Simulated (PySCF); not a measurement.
# Finite-field polarisability of Pb⁺ (lead, charge +1)

[Xe] 4f14 5d10 6s2 6p1, 2P determinant. Computed with PySCF 2.14 in aug-cc-pVTZ-PP with one added diffuse shell each of d, f type with ECP60MDF (6s5p5d3f, 67 functions), with a scalar-relativistic core potential. Frozen: 5s2 5p6 5d10. Energy changes in a uniform field (μhartree):

```tsv
axis	F (au)	HF	MP2	CCSD	CCSD(T)
x	0.0028	-101.205	-100.745	-100.459	-100.502
x	0.0056	-404.993	-403.154	-402.006	-402.182
y	0.0024	-100.941	-100.677	-100.647	-100.690
y	0.0048	-404.243	-403.178	-403.046	-403.219
```

By symmetry the remaining axis equals x.

Derive α along x at CCSD(T) from the two fields.

With ΔE = −αF²/2 − γF⁴/24, α = −(16 ΔE(F) − ΔE(2F))/(6F²) = 25.63 bohr³.

And the mean polarisability at each level?

The components xx, yy, zz at CCSD(T) are 25.63, 34.95, 25.63, the third axis being equal by symmetry to one of the two computed. Means: HF 28.89, MP2 28.78, CCSD 28.73, CCSD(T) 28.74 bohr³.

Spin-orbit coupling, absent here, splits the open shell strongly.

Timing: the PySCF run behind this took 28 s of wall time on one thread of Arm Neoverse N1. The host was shared with other jobs, which can slow a run. Work shared with other runs, such as the integrals, isn't counted.
